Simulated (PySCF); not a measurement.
C2H6N (SMILES C=[NH+]C), charge +1, singlet, at a GFN2-xTB geometry; PBE/cc-pVDZ, IEF-PCM(chloroform) in PySCF.

PySCF was given this input:
```python
from pyscf import gto, scf, dft, solvent

mol = gto.M(
    atom='''
C     1.19449783    0.20957494   -0.25641419
N     0.15901748   -0.25825353    0.29751899
C    -1.19342336    0.04795778   -0.04208071
H     1.10961847    0.91670945   -1.07502911
H     2.18679999   -0.07881493    0.06660502
H     0.25735236   -0.92525395    1.06946589
H    -1.70754497    0.46014207    0.82955100
H    -1.24527651    0.75862457   -0.86516323
H    -1.72051849   -0.86882881   -0.31709313
''',
    basis='cc-pvdz',
    charge=1,
    verbose=4,
)

mf = dft.RKS(mol)
mf.xc = 'pbe'
mf = mf.PCM()
mf.with_solvent.method = 'IEF-PCM'
mf.with_solvent.eps = 4.7113
mf.with_solvent.vdw_scale = 1.1
mf.kernel()
```

What the program printed (banner, timings and long lists left out):

```
PySCF version 2.14.0

[INPUT] verbose = 4
[INPUT] num. atoms = 9
[INPUT] num. electrons = 24
[INPUT] charge = 1
[INPUT] spin (= nelec alpha-beta = 2S) = 0
[INPUT] symmetry False subgroup None
[INPUT] Mole.unit = angstrom
[INPUT] Symbol           X                Y                Z      unit          X                Y                Z       unit  Magmom
[INPUT]  1 C      1.194497830000   0.209574940000  -0.256414190000 AA    2.257273755087   0.396039239172  -0.484552593552 Bohr   0.0
[INPUT]  2 N      0.159017480000  -0.258253530000   0.297518990000 AA    0.300499486219  -0.488028442402   0.562229407957 Bohr   0.0
[INPUT]  3 C     -1.193423360000   0.047957780000  -0.042080710000 AA   -2.255243301058   0.090627069742  -0.079521017027 Bohr   0.0
[INPUT]  4 H      1.109618470000   0.916709450000  -1.075029110000 AA    2.096875011059   1.732329796301  -2.031510593835 Bohr   0.0
[INPUT]  5 H      2.186799990000  -0.078814930000   0.066605020000 AA    4.132453070302  -0.148938632227   0.125865246321 Bohr   0.0
[INPUT]  6 H      0.257352360000  -0.925253950000   1.069465890000 AA    0.486325477910  -1.748476561172   2.020997631664 Bohr   0.0
[INPUT]  7 H     -1.707544970000   0.460142070000   0.829551000000 AA   -3.226792338679   0.869542490690   1.567624196359 Bohr   0.0
[INPUT]  8 H     -1.245276510000   0.758624570000  -0.865163230000 AA   -2.353231553254   1.433592668666  -1.634921557744 Bohr   0.0
[INPUT]  9 H     -1.720518490000  -0.868828810000  -0.317093130000 AA   -3.251308738350  -1.641848500032  -0.599219171681 Bohr   0.0

nuclear repulsion = 79.9385354211483
number of shells = 33
number of NR pGTOs = 120
number of NR cGTOs = 72
basis = cc-pvdz
ecp = {}

******** <class 'pyscf.solvent._attach_solvent.PCMRKS'> ********
method = PCMRKS
initial guess = minao
damping factor = 0
level_shift factor = 0
DIIS = <class 'pyscf.scf.diis.CDIIS'>
diis_start_cycle = 1
diis_space = 8
diis_damp = 0
SCF conv_tol = 1e-09
SCF conv_tol_grad = None
SCF max_cycles = 50
direct_scf = True
direct_scf_tol = 1e-13
XC library pyscf.dft.libxc version 7.1.2
    S. Lehtola, C. Steigemann, M. J. T. Oliveira, and M. A. L. Marques,  SoftwareX 7, 1–5 (2018)
XC functionals = pbe
    J. P. Perdew, K. Burke, and M. Ernzerhof,  Phys. Rev. Lett. 77, 3865 (1996)
    J. P. Perdew, K. Burke, and M. Ernzerhof,  Phys. Rev. Lett. 78, 1396 (1997)
    J. P. Perdew, K. Burke, and M. Ernzerhof,  Phys. Rev. Lett. 77, 3865 (1996)
    J. P. Perdew, K. Burke, and M. Ernzerhof,  Phys. Rev. Lett. 78, 1396 (1997)
radial grids:
    Treutler-Ahlrichs [JCP 102, 346 (1995); DOI:10.1063/1.469408] (M4) radial grids

becke partition: Becke, JCP 88, 2547 (1988); DOI:10.1063/1.454033
pruning grids: <function nwchem_prune>
grids dens level: 3
symmetrized grids: False
atomic radii adjust function: <function treutler_atomic_radii_adjust>
small_rho_cutoff = 0
******** <class 'pyscf.solvent.pcm.PCM'> (In testing) ********

WARN: PCM is an experimental feature. It is still in testing.
Features and APIs may be changed in the future.

lebedev_order = 29 (302 grids per sphere)
eps = 4.7113
frozen = False
Set gradient conv threshold to 3.16228e-05
Initial guess from minao.
tot grids = 100992
PCM E_diel = -0.000451906618906375
Solvent Energy = -0.000451906618906375
init E= -134.580540926668
  HOMO = -0.336709401126059  LUMO = -0.10611804664621  gap/eV = 6.27471
PCM E_diel = -0.0920616984704974
Solvent Energy = -0.0920616984704974
cycle= 1 E= -134.195780181997  delta_E= 0.385  |g|= 0.218  |ddm|=  2.6
  HOMO = -0.352458119167831  LUMO = -0.161114687504892  gap/eV = 5.20672
PCM E_diel = -0.0890893527101846
Solvent Energy = -0.0890893527101846
cycle= 2 E= -134.185144811674  delta_E= 0.0106  |g|= 0.315  |ddm|= 0.389
  HOMO = -0.365130746375362  LUMO = -0.153382408433167  gap/eV = 5.76197
PCM E_diel = -0.0900480606278654
Solvent Energy = -0.0900480606278654
cycle= 3 E= -134.207269256119  delta_E= -0.0221  |g|= 0.0717  |ddm|= 0.223
  HOMO = -0.369780891885719  LUMO = -0.154350293547137  gap/eV = 5.86217
PCM E_diel = -0.0897803230997819
Solvent Energy = -0.0897803230997819
cycle= 4 E= -134.208137803849  delta_E= -0.000869  |g|= 0.0336  |ddm|= 0.0678
  HOMO = -0.368730917657558  LUMO = -0.154696301687872  gap/eV = 5.82418
PCM E_diel = -0.0899604037582175
Solvent Energy = -0.0899604037582175
cycle= 5 E= -134.2084232538  delta_E= -0.000285  |g|= 0.0027  |ddm|= 0.0251
  HOMO = -0.368268933578062  LUMO = -0.154093554064084  gap/eV = 5.82801
PCM E_diel = -0.0899654077868706
Solvent Energy = -0.0899654077868706
cycle= 6 E= -134.208424702858  delta_E= -1.45e-06  |g|= 0.00128  |ddm|= 0.00281
  HOMO = -0.36838440987715  LUMO = -0.154295927340051  gap/eV = 5.82564
PCM E_diel = -0.0899557011663496
Solvent Energy = -0.0899557011663496
cycle= 7 E= -134.208425144352  delta_E= -4.41e-07  |g|= 0.000125  |ddm|= 0.00109
  HOMO = -0.36838133453119  LUMO = -0.154286083011735  gap/eV = 5.82583
PCM E_diel = -0.0899551529455076
Solvent Energy = -0.0899551529455076
cycle= 8 E= -134.20842514901  delta_E= -4.66e-09  |g|= 1.06e-05  |ddm|= 0.000119
  HOMO = -0.368382280021395  LUMO = -0.154287849914627  gap/eV = 5.82581
PCM E_diel = -0.0899551802140176
Solvent Energy = -0.0899551802140176
cycle= 9 E= -134.20842514904  delta_E= -3.01e-11  |g|= 1.32e-06  |ddm|= 9.31e-06
  HOMO = -0.368382475159112  LUMO = -0.154287979070252  gap/eV = 5.82581
PCM E_diel = -0.0899551598633258
Solvent Energy = -0.0899551598633258
Extra cycle  E= -134.208425149039  delta_E= 5.97e-13  |g|= 1.67e-06  |ddm|= 2.03e-06
converged SCF energy = -134.208425149039
```
